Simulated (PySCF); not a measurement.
Ligand exchange on a metal centre used in film growth or etching (MOX3, M = Nb). Gas-phase values, no solvent. One relaxed conformer stands for each flexible species; it need not be the lowest. In the def2 sets, heavy atoms carry core potentials. All members: neutral, multiplicity 1. Level: TPSSh-D3(BJ)/def2-TZVP // TPSS-D3(BJ)/def2-SVP (PySCF), beside PBE-D3(BJ)/def2-TZVP // TPSS-D3(BJ)/def2-SVP (PySCF) at the same geometries.  Orbital energies are measured against the vacuum level.

| species | LUMO, PBE (eV) | LUMO, TPSSh-D3(BJ) (eV) |
|---|---|---|
| [Nb(=O)(H)3] | -3.74 | -3.25 |
| [Nb(=O)(SH)3] | -3.39 | withheld |
| [Nb(=O)(F)3] | -3.30 | -2.91 |
| [Nb(=O)(OH)3] | -1.76 | -1.35 |
| [Nb(=O)(OCH3)3] | -1.31 | -0.90 |

Question: Fit y = a + b·x, y being the LUMO at the first level, to the 4 complete rows by least squares, with x = the PBE value in eV. Give a, b and the rms residual, and predict the withheld value.

Answer: Means of the 4 rows: x̄ = -2.5275, ȳ = -2.1025 eV. Σ(x − x̄)² = 4.1383 and Σ(x − x̄)(y − ȳ) = 4.0567, so b = 0.980 and a = ȳ − b·x̄ = 0.374 eV. The rms residual is 0.033 eV. At x = -3.39 the line gives -2.95 eV. The run for [Nb(=O)(SH)3] gave -3.07 eV, so the line is off by 0.12 eV, more than twice the rms residual.

Codes: PySCF.
